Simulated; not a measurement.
Results at the PBE0-D4/def2-TZVP geometry: HOMO energy (B3LYP/def2-TZVPP) -8.25 eV; size of the dipole moment (ωB97M-V/def2-TZVPP) 0.00 D; HOMO–LUMO gap (ωB97M-V/def2-TZVPP) 10.74 eV.

Each molecule was computed in one conformer, which needn't be the lowest.

(1) Which molecule gave them?
A. `ClB(Cl)B(Cl)Cl`
B. `CCCC(N)=O`
C. `CCOCOC(=O)CC`
D. `CC(=O)C(C)(C)C(C)C`

## Answers

(1) A. The others give `CCOCOC(=O)CC`: -7.56, 2.98, 12.52; `CC(=O)C(C)(C)C(C)C`: -6.75, 2.58, 11.30; `CCCC(N)=O`: -7.02, 3.62, 11.94.

B3LYP here is the variant with VWN-RPA as its local correlation; programs differ in this.

Wall-clock times of runs on species here: PBE0-D4/def2-TZVP vibrational analysis (2 runs), 63 s to 2 min each. They ran on 2 to 4 threads of AMD EPYC 7R13 or Arm Neoverse V1, plus one NVIDIA H100 GPU for one of the runs. Shared hosts and GPUs; development build.
